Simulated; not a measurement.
Geometry optimisation of Si2N4.

```yaml
crystal:
  periodic: [false, false, false]
  atoms:
    - {symbol: Si, position_ang: [-1.813700, 0.303150, -0.194450]}
    - {symbol: Si, position_ang: [0.655910, -1.730290, -0.065450]}
    - {symbol: N, position_ang: [-0.872720, -1.075140, -0.201360]}
    - {symbol: N, position_ang: [-0.251240, 1.515660, 0.099660]}
    - {symbol: N, position_ang: [0.758010, 0.933660, 0.172220]}
    - {symbol: N, position_ang: [1.523740, 0.052960, 0.189390]}
basis:
  gaussian: {orbitals: def2-SVP}
hamiltonian: {xc: r2scan, dispersion: d4}
scf: {omitted_lower_state_checks: [starts]}
output: {orbitals: {seedname: orbitals}}
relax: {f_tol: 0.02, max_steps: 100}
```

```sh
$ dft run in.yaml --threads 2 --pin off --events-out ev --progress --plain --max-ram 4352MiB
```

Shortened log:

```
Functional definition: r2SCAN
mean field -21699.11301039 eV, -797.4276949449 hartree, gradient 3.8e-5 eV, S^2 0.000000; 0 other end points of the search recorded, 0 dependent functions left out
relax step   1: F+E_penalty+E_count = -21699.17260632 eV  Δ(F+E_penalty+E_count) = +0.000e0 eV  max|allowed force component| = 1.616e0 eV/Å  Δτ_max = 0.0000 Å  (31 SCF iters, accepted)
mean field -21699.16531769 eV, -797.4296172024 hartree, gradient 1.3e-5 eV, S^2 0.000000; 0 other end points of the search recorded, 0 dependent functions left out
relax step   2: F+E_penalty+E_count = -21699.22487288 eV  Δ(F+E_penalty+E_count) = -5.227e-2 eV  max|allowed force component| = 3.683e-1 eV/Å  Δτ_max = 0.0195 Å  (36 SCF iters, accepted)
mean field -21699.17908153 eV, -797.4301230142 hartree, gradient 2.4e-5 eV, S^2 0.000000; 0 other end points of the search recorded, 0 dependent functions left out
relax step   3: F+E_penalty+E_count = -21699.23861483 eV  Δ(F+E_penalty+E_count) = -1.374e-2 eV  max|allowed force component| = 2.567e-1 eV/Å  Δτ_max = 0.0198 Å  (34 SCF iters, accepted)
mean field -21699.18498999 eV, -797.4303401463 hartree, gradient 1.2e-5 eV, S^2 0.000000; 0 other end points of the search recorded, 0 dependent functions left out
relax step   4: F+E_penalty+E_count = -21699.24451251 eV  Δ(F+E_penalty+E_count) = -5.898e-3 eV  max|allowed force component| = 1.180e-1 eV/Å  Δτ_max = 0.0187 Å  (33 SCF iters, accepted)
mean field -21699.18569064 eV, -797.4303658947 hartree, gradient 2.5e-5 eV, S^2 0.000000; 0 other end points of the search recorded, 0 dependent functions left out
relax step   5: F+E_penalty+E_count = -21699.24518660 eV  Δ(F+E_penalty+E_count) = -6.741e-4 eV  max|allowed force component| = 9.123e-2 eV/Å  Δτ_max = 0.0088 Å  (35 SCF iters, accepted)
mean field -21699.18609060 eV, -797.4303805931 hartree, gradient 2.5e-5 eV, S^2 0.000000; 0 other end points of the search recorded, 0 dependent functions left out
relax step   6: F+E_penalty+E_count = -21699.24559725 eV  Δ(F+E_penalty+E_count) = -4.106e-4 eV  max|allowed force component| = 1.060e-3 eV/Å  Δτ_max = 0.0036 Å  (36 SCF iters, accepted)
mean field -21699.18609060 eV, -797.4303805931 hartree, gradient 2.6e-5 eV, S^2 0.000000; 0 other end points of the search recorded, 0 dependent functions left out
Total energy: -21699.24560546 eV, -797.4325677236 hartree
Atom 0 at    -1.844341     0.270728    -0.201980 Å, force    -0.000848    -0.000598    -0.000230 eV/Å
Atom 1 at     0.630308    -1.764400    -0.073950 Å, force    -0.001060    -0.000323    -0.000045 eV/Å
Atom 2 at    -0.866634    -1.066216    -0.196949 Å, force     0.000671    -0.000263     0.000029 eV/Å
Atom 3 at    -0.246096     1.555330     0.102892 Å, force     0.000441     0.000161     0.000187 eV/Å
Atom 4 at     0.762473     0.938083     0.173292 Å, force     0.000847     0.000358     0.000144 eV/Å
Atom 5 at     1.564291     0.066475     0.196704 Å, force    -0.000051     0.000665    -0.000085 eV/Å
Dipole moment:    -0.044954    -0.055382    -0.010227 e Å
Checks for a lower state left out: starts
```

Hardware: 2 threads of Arm Neoverse V2 on a shared host. Wall time 18 s.

The restricted singlet is unstable towards broken spin symmetry in Hartree–Fock (as tested in another run); at r2SCAN-D4/def2-SVP this wasn't settled. The structure comes from a short search, and lower isomers may exist.
